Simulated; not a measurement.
Coupled-cluster run, `CC[SiH2][SnH3]`.

```yaml
crystal:
  periodic: [false, false, false]
  atoms:
    - {symbol: C, position_ang: [-1.198770, 1.418415, -0.424537]}
    - {symbol: C, position_ang: [-0.770261, 0.818948, 0.910550]}
    - {symbol: Si, position_ang: [0.920247, -0.008279, 0.861959]}
    - {symbol: Sn, position_ang: [0.985152, -1.921166, -0.844810]}
    - {symbol: H, position_ang: [-1.276720, 0.653995, -1.202394]}
    - {symbol: H, position_ang: [-0.481679, 2.164983, -0.775691]}
    - {symbol: H, position_ang: [-2.172892, 1.907882, -0.348842]}
    - {symbol: H, position_ang: [-0.736296, 1.593666, 1.684361]}
    - {symbol: H, position_ang: [-1.501952, 0.079531, 1.252611]}
    - {symbol: H, position_ang: [1.964941, 0.988437, 0.489873]}
    - {symbol: H, position_ang: [1.272845, -0.556534, 2.202000]}
    - {symbol: H, position_ang: [-0.247019, -3.064957, -0.526059]}
    - {symbol: H, position_ang: [2.480262, -2.747262, -0.808127]}
    - {symbol: H, position_ang: [0.749143, -1.356957, -2.442094]}
basis:
  gaussian: {orbitals: def2-TZVPP}
correlation: {method: ccsd_t}
```

```sh
$ dft run in.yaml --threads 2 --pin off --events-out ev --progress --plain --max-ram 22528MiB --backend cuda --devices 0, --max-vram 18GiB
```

Output of the program, abridged:

```
Functional definition: HF
1832 factors; integrals over basis functions are off by at most 1.1e-3 eV
mean field evaluation 1: about -15884.4924 eV, gradient 3.1e1 eV
mean field evaluation 2: about -15884.6876 eV, gradient 3.1e1 eV
mean field evaluation 4: about -15887.7765 eV, gradient 3.7e0 eV
mean field evaluation 8: about -15887.8320 eV, gradient 1.8e-1 eV
mean field -15887.83213360 eV, -583.8670617503 hartree, gradient 2.7e-6 eV, S^2 0.000000; 0 other end points of the search recorded, 0 dependent functions left out
11 core orbitals not correlated: weight in the atoms' cores, before any rotation towards them, 1.000 or more for the frozen orbitals, at most 0.000 for the correlated occupied ones
reference -15887.83213360 eV, -583.8670617503 hartree; 18, 18 occupied and 265, 265 virtual orbitals, 1832 factors
second order -22.46695958 eV of doubles, -0.00000000 eV of singles
cycle   1  -23.22375880 eV  change   -7.6e-1 eV  update   1.1e-1
cycle   2  -23.88269289 eV  change   -6.6e-1 eV  update   3.1e-2
cycle   3  -23.95667653 eV  change   -7.4e-2 eV  update   1.3e-2
cycle   4  -23.94712409 eV  change    9.6e-3 eV  update   3.4e-3
cycle   5  -23.94646906 eV  change    6.6e-4 eV  update   1.2e-3
cycle   6  -23.94626919 eV  change    2.0e-4 eV  update   3.2e-4
cycle   7  -23.94613569 eV  change    1.3e-4 eV  update   9.0e-5
cycle   8  -23.94614393 eV  change   -8.2e-6 eV  update   2.9e-5
perturbative correction -0.79896200 eV, -0.0293613118 hartree
Total energy: -15912.57723952 eV, -584.7764276201 hartree
```

It took 3.7 s on 2 threads of an AMD EPYC 7R13 on a shared host and a share of an NVIDIA H100 80 GB, with 0.87 GiB of host memory at the peak.

Correlation energy per correlated electron: -0.687 eV. T1 diagnostic: 0.0120.
